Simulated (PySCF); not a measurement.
Species: C₅H₁₄Ge₂.
Bonds: Ge1–C2, C2–Ge3, Ge3–C4, C4–C5, C5–C6, C6–C7, C4–C7. Hydrogens: H8, H9, H10 on Ge1; H11, H12 on C2; H13, H14 on Ge3; H15 on C4; H16, H17 on C5; H18, H19 on C6; H20, H21 on C7.

A GFN2-xTB structure was refined with PySCF 2.14.0, PBE0-D3(BJ)/def2-SVP geometry optimisation, gas phase. Its GFN2-xTB values:

| coordinate | GFN2-xTB |
| --- | --- |
| Ge1–C2 | 1.962 Å |
| Ge1–H8 | 1.499 Å |
| Ge1–H9 | 1.494 Å |
| C2–Ge3 | 1.977 Å |
| C2–H11 | 1.089 Å |
| Ge3–C4 | 1.978 Å |
| Ge3–H13 | 1.509 Å |
| C4–C5 | 1.538 Å |
| C4–H15 | 1.093 Å |
| C5–C6 | 1.533 Å |
| C5–H16 | 1.089 Å |
| C5–H17 | 1.091 Å |
| C6–H18 | 1.089 Å |
| C6–H19 | 1.088 Å |
| Ge1–C2–Ge3 | 112.1° |
| C2–Ge3–C4 | 111.6° |
| Ge3–C4–C5 | 114.0° |
| C4–C5–C6 | 89.2° |
| C5–C4–C7 | 89.3° |
| C5–C6–C7 | 89.6° |
| C2–Ge3–C4–C5 | 72° |
| Ge3–C4–C5–C6 | 104° |
| Ge3–C4–C7–C6 | -104° |
| C4–C5–C6–C7 | 12° |

Question: How do these coordinates change at the PBE0-D3(BJ)/def2-SVP level?

Answer: 
```tsv
coordinate	PBE0-D3(BJ)/def2-SVP (Å or °)	change
Ge1–H9	1.543	+0.049
Ge1–H8	1.542	+0.043
Ge3–H13	1.545	+0.036
Ge3–C4	1.960	-0.018
C2–Ge3	1.960	-0.017
C5–H16	1.101	+0.012
C2–H11	1.101	+0.012
C6–H18	1.101	+0.012
C6–H19	1.100	+0.012
C5–H17	1.102	+0.011
C4–C5	1.549	+0.011
C4–H15	1.102	+0.009
C5–C6	1.541	+0.008
Ge1–C2	1.955	-0.007
Ge1–C2–Ge3	114.1	+2.0
C2–Ge3–C4	110.1	-1.5
C5–C4–C7	88.5	-0.8
C5–C6–C7	89.1	-0.5
C4–C5–C6	88.8	-0.4
Ge3–C4–C5	113.9	-0.1
C2–Ge3–C4–C5	64	-8
Ge3–C4–C5–C6	100	-4
Ge3–C4–C7–C6	-100	+4
C4–C5–C6–C7	16	+4
```

The energy falls by 0.147 eV over 8 energy and gradient evaluations, the largest force component goes from 0.0174 to 3.3e-04 Eh/bohr, and the atoms move by 0.176 Å rms after alignment. The bond that changes most is Ge1–H9 (ends: germanium bonded to C and 3 H; Ge–H hydrogen), which lengthens by 0.049 Å. Bonds longer at the end by more than 0.005 Å: 18 of 21; shorter: 3. Among the dihedrals that turn most is H13–Ge3–C4–C7, from -65° to -76°. Rotational constants go from 2139, 576.4, 501.6 to 2138, 582.5, 505.4 MHz.

The run used 204 basis functions and 47 SCF cycles in all. Rough CPU time on one thread of a shared machine: about 6 min.

PBE0-D3(BJ)/def2-SVP frequencies: not computed here. One conformer, not necessarily the lowest.

Cost: the PBE0-D3(BJ)/def2-SVP geometry optimisation behind this (21 atoms in its input) took 6.4 min of wall time on one thread (processor not recorded).
